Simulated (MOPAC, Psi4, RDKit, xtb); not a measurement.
Relaxed torsion scan: SMILES CC(C)(C)CCC(F)(F)F (C₇H₁₃F₃). Scanned: dihedral C2–C5–C6–C7; all other coordinates were relaxed at GFN2-xTB. Points at φ and −φ are mirror images. Heavy atoms are numbered in the order of the SMILES CC(C)(C)CCC(F)(F)F, hydrogens after them in the order of the atoms that carry them; the mirror image has the same energies with the sign of each dihedral reversed.

- GFN1-xTB // GFN2-xTB (xtb)
- PM6, restricted, heats of formation // GFN2-xTB (MOPAC)
- MMFF94 // GFN2-xTB (RDKit)
- PBE-D3(BJ)/def2-SVP // GFN2-xTB (Psi4)

Energies relative to the lowest point of each profile, in kcal/mol; the last columns give the difference from PBE-D3(BJ):

| φ / ° | GFN1-xTB | PM6 | MMFF94 | PBE-D3(BJ)/def2-SVP | GFN1-xTB − PBE-D3(BJ)/def2-SVP | PM6 − PBE-D3(BJ)/def2-SVP | MMFF94 − PBE-D3(BJ)/def2-SVP |
|---|---|---|---|---|---|---|---|
| -160 | 0.3 | 0.2 | 1.0 | 0.5 | -0.1 | -0.3 | 0.5 |
| -140 | 1.1 | 0.8 | 3.0 | 1.5 | -0.4 | -0.7 | 1.5 |
| -120 | 1.4 | 1.2 | 3.9 | 1.7 | -0.4 | -0.5 | 2.2 |
| -100 | 1.6 | 2.3 | 4.3 | 2.0 | -0.4 | 0.3 | 2.3 |
| -80 | 2.0 | 3.0 | 6.4 | 2.2 | -0.2 | 0.8 | 4.3 |
| -60 | 2.1 | 4.3 | 5.4 | 1.9 | 0.1 | 2.3 | 3.5 |
| -40 | 4.1 | 7.1 | 7.6 | 4.4 | -0.3 | 2.7 | 3.3 |
| -20 | 6.6 | 10.0 | 11.6 | 7.7 | -1.1 | 2.2 | 3.9 |
| 0 | 8.3 | 11.5 | 15.0 | 10.2 | -1.9 | 1.3 | 4.7 |
| 20 | 6.6 | 10.0 | 11.6 | 7.7 | -1.1 | 2.2 | 3.9 |
| 40 | 4.1 | 7.1 | 7.6 | 4.4 | -0.3 | 2.7 | 3.3 |
| 60 | 2.1 | 4.3 | 5.4 | 1.9 | 0.1 | 2.3 | 3.5 |
| 80 | 2.0 | 3.0 | 6.4 | 2.2 | -0.2 | 0.8 | 4.3 |
| 100 | 1.6 | 2.3 | 4.3 | 2.0 | -0.4 | 0.3 | 2.3 |
| 120 | 1.4 | 1.2 | 3.9 | 1.7 | -0.4 | -0.5 | 2.2 |
| 140 | 1.1 | 0.8 | 3.0 | 1.5 | -0.4 | -0.7 | 1.5 |
| 160 | 0.3 | 0.2 | 1.0 | 0.5 | -0.1 | -0.3 | 0.5 |
| 180 | 0.0 | 0.0 | 0.0 | 0.0 | 0.0 | 0.0 | 0.0 |

GFN1-xTB is furthest from PBE-D3(BJ)/def2-SVP at 0 (-1.9 kcal/mol, below); its mean absolute difference over the points is 0.4 kcal/mol.

PM6 is furthest from PBE-D3(BJ)/def2-SVP at -40 (2.7 kcal/mol, above); its mean absolute difference over the points is 1.2 kcal/mol.

MMFF94 is furthest from PBE-D3(BJ)/def2-SVP at 0 (4.7 kcal/mol, above); its mean absolute difference over the points is 2.6 kcal/mol.
